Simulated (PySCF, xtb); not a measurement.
In(H)3(OMe2) (C2H9InO), SMILES O(C)C.[InH3] (of its parts, which are bonded in the computed structure), neutral, multiplicity 1.

GFN2-xTB in xtb at its own geometry gives an orbital gap of 6.36 eV and a dipole moment of 4.64 D.

The structure is a stationary point at B3LYP-D3(BJ)/def2-SVP. The structure was generated by enumeration; whether it is a known compound was not checked. The def2 effective core potentials stand for the cores of In; spin–orbit coupling is left out.

Task: What does CAM-B3LYP/def2-TZVP (PySCF) give? (An estimate is asked for; the answer gives what the named calculation found.)

Result: gap 9.14 eV (levels -8.75 and 0.38 eV), dipole 3.85 D.
